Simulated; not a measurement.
Ionisation of the actinium ion Ac3+, [Rn], to [Hg] 6p5 as the strength of local exchange is varied. Method: scalar-relativistic Kohn-Sham, Slater X-alpha exchange (alpha = 2/3 is LDA exchange), no correlation, spin-polarised, spherical densities, finite nucleus; Fermi nuclear charge, rms radius 5.6697 fm; computed with a radial shooting solver on a logarithmic mesh with Libxc functionals.

alpha,E(Ac3+) (hartree),exchange (hartree),IE (eV),-e of the level emptied (eV),<r> of it (bohr)
0.563,-25601.9090,-355.2756,43.545,38.221 (6p),1.957
0.667,-25668.1045,-421.9704,45.315,39.973 (6p),1.930
0.69,-25682.7666,-436.7650,45.711,40.366 (6p),1.924
0.735,-25711.4770,-465.7581,46.491,41.140 (6p),1.912
0.923,-25831.7625,-587.5575,49.821,44.448 (6p),1.867

NIST Atomic Spectra Database: 45 +/- 1.4 eV (semi-empirical). The Delta-SCF value meets it near alpha = 0.64. Open shells are spherical and high-spin; term and fine-structure splittings are not resolved. Spin-orbit splitting is averaged out at the scalar-relativistic level.

Beside tabulated values, note that scalar-relativistic runs lack spin-orbit coupling.

Cost: 10 timed runs behind this took 0.21 to 0.22 s of wall time each (median 0.21 s), on one thread (processor not recorded).
